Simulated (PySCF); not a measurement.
Constitutional and geometric isomers with formula C3H6Si. All species are isolated molecules in the gas phase. One relaxed conformer stands for each flexible species; it need not be the lowest. Strings in code marks are SMILES.

Calculation: PBE-D3(BJ)/def2-TZVP (PySCF 2.14.0). All candidates: neutral, multiplicity 1. Delta-SCF ions had no search for a lower state. Excitations are Tamm–Dancoff values on a coarser integration grid. The basis has no diffuse functions, so Rydberg states are missing or too high.

The T1 excitation (TDA) is 3.74 eV and the LUMO is -1.64 eV. The vertical ionisation energy (Delta-SCF) is 9.32 eV.

**Question.** Name which member has these values.
A. `CC1=C[SiH2]1`
B. `[SiH3]C1=CC1`
C. `C=C1C[SiH2]1`
D. `[SiH2]=C1CC1`

**Answer.** B, `[SiH3]C1=CC1`. The others give `[SiH2]=C1CC1`: 2.43 eV, -1.95 eV, 8.12 eV; `C=C1C[SiH2]1`: 3.98 eV, -1.59 eV, 9.15 eV; `CC1=C[SiH2]1`: 4.69 eV, -1.00 eV, 9.19 eV
